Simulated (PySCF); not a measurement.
Someone meant to run B3LYP/6-31+G*, IEF-PCM(water) in PySCF on C₂H₆N (SMILES C[N-]C), charge -1, singlet, geometry from GFN2-xTB.

PySCF was given this input:
```python
from pyscf import gto, scf, dft, solvent

mol = gto.M(
    atom='''
C    -0.004507   -0.160121    1.144233
N     0.053592    0.635779   -0.000020
C    -0.022366   -0.158688   -1.144223
H     0.829777   -0.943692    1.239897
H     0.055292    0.465160    2.046813
H    -0.956585   -0.793113    1.253932
H     0.810315   -0.942130   -1.253877
H     0.023344    0.467724   -2.046843
H    -0.976047   -0.791551   -1.239842
''',
    basis='6-31+g*',
    charge=-1,
    spin=0,
    verbose=4,
)

mf = dft.RKS(mol)
mf.xc = 'b3lyp'
mf.PCM()
mf.kernel()
```

Output, abridged:

```
PySCF version 2.14.0

[INPUT] verbose = 4
[INPUT] num. atoms = 9
[INPUT] num. electrons = 26
[INPUT] charge = -1
[INPUT] spin (= nelec alpha-beta = 2S) = 0
[INPUT] symmetry False subgroup None
[INPUT] Mole.unit = angstrom
[INPUT] Symbol           X                Y                Z      unit          X                Y                Z       unit  Magmom
[INPUT]  1 C     -0.004507000000  -0.160121000000   1.144233000000 AA   -0.008516995643  -0.302584836791   2.162286992689 Bohr   0.0
[INPUT]  2 N      0.053592000000   0.635779000000  -0.000020000000 AA    0.101274202468   1.201448185750  -0.000037794522 Bohr   0.0
[INPUT]  3 C     -0.022366000000  -0.158688000000  -1.144223000000 AA   -0.042265614502  -0.299876859255  -2.162268095428 Bohr   0.0
[INPUT]  4 H      0.829777000000  -0.943692000000   1.239897000000 AA    1.568051274463  -1.783319425943   2.343065752670 Bohr   0.0
[INPUT]  5 H      0.055292000000   0.465160000000   2.046813000000 AA    0.104486736879   0.879025004103   3.867915998199 Bohr   0.0
[INPUT]  6 H     -0.956585000000  -0.793113000000   1.253932000000 AA   -1.807683664867  -1.498766355832   2.369588058828 Bohr   0.0
[INPUT]  7 H      0.810315000000  -0.942130000000  -1.253877000000 AA    1.531273424627  -1.780367673736  -2.369484123891 Bohr   0.0
[INPUT]  8 H      0.023344000000   0.467724000000  -2.046843000000 AA    0.044113766652   0.883870261886  -3.867972689983 Bohr   0.0
[INPUT]  9 H     -0.976047000000  -0.791551000000  -1.239842000000 AA   -1.844461514703  -1.495814603626  -2.342961817733 Bohr   0.0

nuclear repulsion = 77.4959630801076
number of shells = 36
number of NR pGTOs = 117
number of NR cGTOs = 66
basis = 6-31+g*
ecp = {}

******** <class 'pyscf.dft.rks.RKS'> ********
method = RKS
initial guess = minao
damping factor = 0
level_shift factor = 0
DIIS = <class 'pyscf.scf.diis.CDIIS'>
diis_start_cycle = 1
diis_space = 8
diis_damp = 0
SCF conv_tol = 1e-09
SCF conv_tol_grad = None
SCF max_cycles = 50
direct_scf = True
direct_scf_tol = 1e-13
XC library pyscf.dft.libxc version 7.1.2
    S. Lehtola, C. Steigemann, M. J. T. Oliveira, and M. A. L. Marques,  SoftwareX 7, 1–5 (2018)
XC functionals = b3lyp
    P. J. Stephens, F. J. Devlin, C. F. Chabalowski, and M. J. Frisch,  J. Phys. Chem. 98, 11623 (1994)
radial grids:
    Treutler-Ahlrichs [JCP 102, 346 (1995); DOI:10.1063/1.469408] (M4) radial grids

becke partition: Becke, JCP 88, 2547 (1988); DOI:10.1063/1.454033
pruning grids: <function nwchem_prune>
grids dens level: 3
symmetrized grids: False
atomic radii adjust function: <function treutler_atomic_radii_adjust>
small_rho_cutoff = 0
Set gradient conv threshold to 3.16228e-05
Initial guess from minao.
tot grids = 100992
init E= -134.545514097561
  HOMO = -0.223184755366012  LUMO = -0.00966240124252149  gap/eV = 5.81024
cycle= 1 E= -134.378825968882  delta_E= 0.167  |g|= 0.689  |ddm|= 2.51
  HOMO = 0.185145695282432  LUMO = 0.200114508412809  gap/eV = 0.40732
cycle= 2 E= -131.56552151517  delta_E= 2.81  |g|= 2.47  |ddm|= 65.8
  HOMO = 0.0280165802105392  LUMO = 0.154778872158951  gap/eV = 3.44938
cycle= 3 E= -134.512933542082  delta_E= -2.95  |g|= 0.224  |ddm|= 65.8
  HOMO = 0.0548260749360314  LUMO = 0.156551735125528  gap/eV = 2.76810
cycle= 4 E= -134.519811147038  delta_E= -0.00688  |g|= 0.169  |ddm|= 0.494
  HOMO = 0.0583955382069061  LUMO = 0.161918231793178  gap/eV = 2.81700
cycle= 5 E= -134.526718993951  delta_E= -0.00691  |g|= 0.0218  |ddm|= 0.193
  HOMO = 0.056090497874175  LUMO = 0.161509073054056  gap/eV = 2.86859
cycle= 6 E= -134.526831426639  delta_E= -0.000112  |g|= 0.00431  |ddm|= 0.027
  HOMO = 0.055244268230406  LUMO = 0.161251194613206  gap/eV = 2.88460
cycle= 7 E= -134.526837369775  delta_E= -5.94e-06  |g|= 0.000967  |ddm|= 0.00966
  HOMO = 0.055055949627314  LUMO = 0.161174159707049  gap/eV = 2.88762
cycle= 8 E= -134.526837675607  delta_E= -3.06e-07  |g|= 0.000254  |ddm|= 0.00225
  HOMO = 0.0550187981864361  LUMO = 0.161165217064712  gap/eV = 2.88839
cycle= 9 E= -134.526837701856  delta_E= -2.62e-08  |g|= 3.22e-05  |ddm|= 0.000975
  HOMO = 0.0550114188642068  LUMO = 0.161162859481226  gap/eV = 2.88853
cycle= 10 E= -134.526837702287  delta_E= -4.31e-10  |g|= 2.13e-06  |ddm|= 0.000116
  HOMO = 0.0550108969523748  LUMO = 0.161162682218258  gap/eV = 2.88854
Extra cycle  E= -134.526837702289  delta_E= -2.76e-12  |g|= 2.01e-06  |ddm|= 1.43e-05
converged SCF energy = -134.526837702289
```

Task: What went wrong, and how is it mended?

Result: mf.PCM() returns a new object, which wasn't kept. The run ends without an error, but with the wrong result: -134.52684 Eh against -134.62933 Eh for the correct input (64.3 kcal/mol). Mend: mf = mf.PCM().
```diff
 mf.xc = 'b3lyp'
-mf.PCM()
+mf = mf.PCM()
+mf.with_solvent.method = 'IEF-PCM'
+mf.with_solvent.eps = 78.3553
 mf.kernel()
```
